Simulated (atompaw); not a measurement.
Am PAW (atompaw): all-electron and pseudo phase curves

| Property | Result |
| --- | --- |
| Element | americium (Am) |
| Generator | atompaw 4.2.0.5 |
| Type | PAW |
| Functional | PBEsol |
| Relativity | scalar-relativistic |
| Frozen core | [Rn] |
| Valence charge | 9 |
| Reference configuration | 5f7 6d0 7s1 7p1 |
| Partial waves | 7s (bound): rc 3.00 bohr; 7s channel at 0.1 Ry: rc 3.00 bohr; 7p (bound): rc 3.00 bohr; 7p channel at 0.2 Ry: rc 3.00 bohr; 6d (bound, empty): rc 3.00 bohr; 6d channel at 3 Ry: rc 3.00 bohr; 5f (bound): rc 3.00 bohr; 5f channel at 1.95 Ry: rc 3.00 bohr |
| Local potential | troulliermartins scheme with l = 4 at 0 Ry, radius 2.75 bohr |
| Core correction | smooth core density matched at 2.20 bohr |
| Augmentation charge | sinc compensation charge, radius 2.30 bohr; PAW radius 3.00 bohr; waves and projectors: custom polynom vanderbiltortho |

The phase is arctan(r·u′/u) with u = r·R(r), unwrapped; energies in Ry, scanned from -2 to 5 Ry. A pole is an energy at which the radial function vanishes at the test radius. The pseudo phase is shifted by a multiple of π to meet the all-electron one at the reference energy, and phase errors are pseudo minus all-electron; the curves can meet again beyond the range given. Levels narrower than the energy grid can be missing from the lists of poles.

```
channel  radius (bohr)  reference energy (Ry)  poles, all-electron  poles, pseudo  unbroken range about the reference energy with phases within 0.05 rad  phase error 1 Ry above the reference energy (rad)
      s           3.01                  -0.36                 2.19           2.16                                                              below 3.8                                             -0.000
      p           3.01                  -0.12          -1.60, 4.02    -1.61, 3.91                                                             above -1.9                                             -0.000
      d           3.01                  -0.17                 0.82           0.82                                                        the whole range                                             -0.000
      f           3.01                  -0.31          -0.22, 3.83    -0.22, 4.16                                                              below 4.6                                             +0.013
```

Note: ghost states, extra bound levels that the all-electron valence spectrum of the same l lacks: s at -61.5 eV, p at -24.6 eV. A true bound ghost makes a file unfit for plane-wave use.

Phases in the d channel:

| E (Ry) | all-electron | pseudo |
| --- | --- | --- |
| -2.00 | 1.306 | 1.306 |
| -1.76 | 1.282 | 1.282 |
| -1.52 | 1.250 | 1.250 |
| -1.28 | 1.205 | 1.205 |
| -1.04 | 1.137 | 1.136 |
| -0.80 | 1.018 | 1.018 |
| -0.56 | 0.768 | 0.767 |
| -0.32 | 0.116 | 0.116 |
| -0.08 | -0.821 | -0.821 |
| 0.16 | -1.246 | -1.246 |
| 0.40 | -1.424 | -1.425 |
| 0.64 | -1.521 | -1.522 |
| 0.88 | -1.585 | -1.586 |
| 1.12 | -1.635 | -1.635 |
| 1.36 | -1.677 | -1.677 |
| 1.60 | -1.718 | -1.718 |
| 1.84 | -1.761 | -1.762 |
| 2.08 | -1.812 | -1.812 |
| 2.32 | -1.877 | -1.877 |
| 2.56 | -1.969 | -1.969 |
| 2.80 | -2.116 | -2.116 |
| 3.04 | -2.388 | -2.388 |
| 3.28 | -2.922 | -2.922 |
| 3.52 | -3.619 | -3.621 |
| 3.76 | -4.059 | -4.061 |
| 4.00 | -4.280 | -4.282 |
| 4.24 | -4.403 | -4.405 |
| 4.48 | -4.480 | -4.483 |
| 4.72 | -4.533 | -4.536 |
| 4.96 | -4.572 | -4.576 |

The phases are scanned on a grid, which can step over a narrow ghost, so a range of agreement may be shorter than given.

Cost: the atompaw run behind this took 11 s (wall time) on one thread (processor not recorded). The command was `atompaw < Am.input > Am.log`.
